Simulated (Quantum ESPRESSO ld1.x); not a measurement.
The neptunium ion Np45+, 48 electrons, occupied as [Kr] 4d10 4f2. All-electron calculation, Dirac Kohn-Sham, LDA (Slater exchange, Perdew-Zunger correlation), spin-unpolarised, spherical densities, point nucleus; open shells are shared between the two j in proportion to 2j + 1. Program: ld1.x of Quantum ESPRESSO 7.5.

Normalised radial functions P(r) = r R(r) (large component), r in bohr:

r            4s1/2    4p1/2
0.0006084   0.2360   0.0395
0.0007735   0.2761   0.0484
0.0009833   0.3211   0.0597
0.00125     0.3709   0.0741
0.001589    0.4245   0.0925
0.00202     0.4799   0.1164
0.002568    0.5338   0.1474
0.003265    0.5811   0.1878
0.00415     0.6139   0.2402
0.005276    0.6214   0.3076
0.006707    0.5898   0.3927
0.008526    0.5035   0.4969
0.01084     0.3473   0.6183
0.01378     0.1133   0.7482
0.01752    -0.1902   0.8665
0.02227    -0.5253   0.9371
0.02831    -0.8138   0.9065
0.03599    -0.9376   0.7120
0.04575    -0.7702   0.3083
0.05816    -0.2498  -0.2834
0.07393     0.5166  -0.9180
0.09399     1.1904  -1.3109
0.1195      1.2986  -1.1366
0.1519      0.5528  -0.2662
0.1931     -0.7872   0.9968
0.2455     -1.9276   1.9745
0.312      -2.1549   2.1087
0.3967     -1.5139   1.4774
0.5043     -0.6816   0.6805
0.6411     -0.1857   0.1937
0.815      -0.0276   0.0307
1.036      -0.0019   0.0024

4s1/2: eigenvalue -3243.5 eV, 3 radial nodes at r = 0.0152, 0.0632, 0.169 bohr, <r> = 0.298 bohr, 90 % of the charge inside 0.425 bohr. 4p1/2: eigenvalue -3085.0 eV, 2 radial nodes at r = 0.0522, 0.160 bohr, <r> = 0.294 bohr, 90 % of the charge inside 0.424 bohr.

The run behind this took 1.1 s of wall time on one thread (processor not recorded).
